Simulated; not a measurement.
All-electron atom: Mc in [Rn] 5f14 6d10 7s2 7p3 (a chosen configuration; the ground configuration is not known). Method: scalar-relativistic Kohn-Sham, r2SCAN, spin-polarised, spherical densities, finite nucleus; open shells are filled with parallel spins first (spin-orbit coupling, left out, can overturn this in heavy ions); meta-GGA in the generalised Kohn-Sham scheme; Fermi nuclear charge, rms radius 6.1 fm (estimated from 0.836 A^(1/3) + 0.57 fm); computed with a radial shooting solver on a logarithmic mesh with Libxc functionals.

Local quantities along the radius. ELF = 1/(1 + alpha^2) is the electron localisation function; alpha = (tau - tau_W)/tau_unif compares the Pauli kinetic energy density with that of the uniform gas (summed over spins); -r V(r) is the screened charge that the Kohn-Sham potential of spin up presents (atomic units); s = |grad rho|/(2 (3 pi^2)^(1/3) rho^(4/3)) is the reduced gradient; 4 pi r^2 rho is in e/bohr. tau is taken from the large components.

r (bohr)     ELF    alpha  -r V(r)       s  4 pi r^2 rho
0.0006014  1.000  0.01138    114.5   1.194         49.72
0.0007058  1.000  0.01290    114.4   1.112         58.31
0.0008282  1.000  0.01476    114.3   1.040         67.98
0.0009719  1.000  0.01706    114.1  0.9759         78.74
0.001141   1.000  0.01996    114.0  0.9210         90.56
0.001338   0.999  0.02365    113.8  0.8745         103.3
0.001571   0.999  0.02846    113.5  0.8362         116.8
0.001843   0.999  0.03483    113.3  0.8060         130.7
0.002163   0.998  0.04346    113.0  0.7835         144.4
0.002538   0.997  0.05544    112.6  0.7688         157.5
0.002979   0.995  0.07251    112.2  0.7617         169.0
0.003496   0.991  0.09750    111.8  0.7622         178.1
0.004102   0.982   0.1351    111.2  0.7696         184.0
0.004814   0.964   0.1931    110.6  0.7828         185.9
0.005649   0.925   0.2841    110.0  0.7987         183.5
0.00663    0.846   0.4270    109.2  0.8108         177.3
0.00778    0.707   0.6432    108.2  0.8073         168.4
0.00913    0.533   0.9362    107.1  0.7700         159.3
0.01071    0.393    1.244    105.9  0.6819         153.2
0.01257    0.334    1.414    104.6  0.5474         153.5
0.01475    0.363    1.326    103.1  0.4077         162.9
0.01731    0.471    1.061    101.4  0.3143         181.6
0.02032    0.612   0.7964    99.57  0.2869         206.1
0.02384    0.718   0.6269    97.47  0.3116         229.4
0.02798    0.758   0.5651    95.10  0.3667         242.8
0.03284    0.725   0.6163    92.48  0.4321         240.1
0.03853    0.603   0.8109    89.57  0.4796         222.7
0.04522    0.432    1.146    86.35  0.4601         201.4
0.05307    0.347    1.373    82.84  0.3436         191.8
0.06227    0.416    1.185    79.23  0.2181         203.3
0.07367    0.588   0.8366    75.17  0.1971         229.3
0.08645    0.689   0.6718    70.97  0.2667         243.8
0.1014     0.657   0.7218    66.46  0.3643         229.8
0.119      0.486    1.028    61.67  0.4154         194.8
0.1397     0.343    1.383    56.70  0.3196         168.9
0.1639     0.423    1.168    51.98  0.1751         172.5
0.1924     0.621   0.7813    47.17  0.1849         189.5
0.2258     0.702   0.6523    42.34  0.3051         184.2
0.2649     0.610   0.7989    37.49  0.4537         145.4
0.3109     0.372    1.300    32.79  0.5033         100.5
0.3649     0.305    1.509    28.32  0.3060         79.71
0.4282     0.516   0.9679    24.53  0.1889         81.17
0.5025     0.650   0.7338    20.69  0.2699         81.42
0.5897     0.606   0.8062    17.02  0.3902         68.86
0.692      0.489    1.023    13.79  0.4654         50.95
0.812      0.430    1.150    11.08  0.4611         37.10
0.9529     0.483    1.034    8.819  0.4386         28.56
1.118      0.555   0.8946    6.907  0.4690         22.31
1.312      0.565   0.8781    5.325  0.5439         16.62
1.54       0.524   0.9526    4.056  0.6362         11.61
1.807      0.480    1.042    3.116  0.7317         7.699
2.121      0.467    1.068    2.456  0.8263         4.952
2.489      0.505   0.9892    1.967  0.9211         3.141
2.921      0.576   0.8573    1.591   1.035         1.977
3.427      0.627   0.7707    1.289   1.222         1.211
4.022      0.613   0.7941    1.020   1.558        0.6920
4.72       0.512   0.9761   0.8000   2.153        0.3492
5.539      0.325    1.442   0.5059   3.216        0.1480
6.5        0.131    2.572   0.1270   5.168       0.05040
7.628      0.032    5.491   0.2135   8.940       0.01339
8.951      0.005    14.26   0.1495   16.85      0.002694
10.5       0.000    45.79  0.07720   35.02     0.0003973

On this mesh the ELF has minima near r = 0.013, 0.053, 0.14, 0.36, 0.81, 2.1 bohr, which separate the shells, and maxima near 0.028 (0.76), 0.086 (0.69), 0.23 (0.70), 0.50 (0.65), 1.3 (0.56), 3.4 (0.63).

Self-consistent cycle (total energy in hartree, residual of the potential): 1: -50428.69995, 2e+01; 2: -50433.51963, 1e+01; 3: -50433.41522, 2e+00; 4: -50433.11923, 3e-01; 5: -50433.25350, 2e-02; 6: -50433.26907, 2e-03; 7: -50433.26940, 3e-04; 8: -50433.26953, 6e-05; 9: -50433.26952, 7e-06; 10: -50433.26952, 1e-06.

Cost: the calculation behind this took 0.46 s of wall time on one thread (processor not recorded).
